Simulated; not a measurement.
The gradient vanishes at this geometry of Zn(Et)(OH).

```xyz
10

Zn     0.0902     1.2712     0.6904
C     -0.2546     0.0579    -0.7839
C     -0.1392    -1.4364    -0.4505
H      0.4410     0.3281    -1.5946
H     -1.2636     0.2937    -1.1598
H     -0.3521    -2.0601    -1.3345
H     -0.8449    -1.7400     0.3365
H      0.8686    -1.7050    -0.1014
O      0.2675     2.4148     2.0659
H      1.1871     2.5759     2.3319
```
Charge 0, spin multiplicity 1.

Problem. Minimum or saddle, according to PBE/def2-TZVP, restricted?

Solution. Minimum. Vibrational wavenumbers (cm⁻¹): 53, 107, 131, 234, 253, 500, 617, 656, 732, 924, 945, 1002, 1172, 1217, 1362, 1405, 1449, 1453, 2954, 2966, 3002, 3013, 3036, 3740.
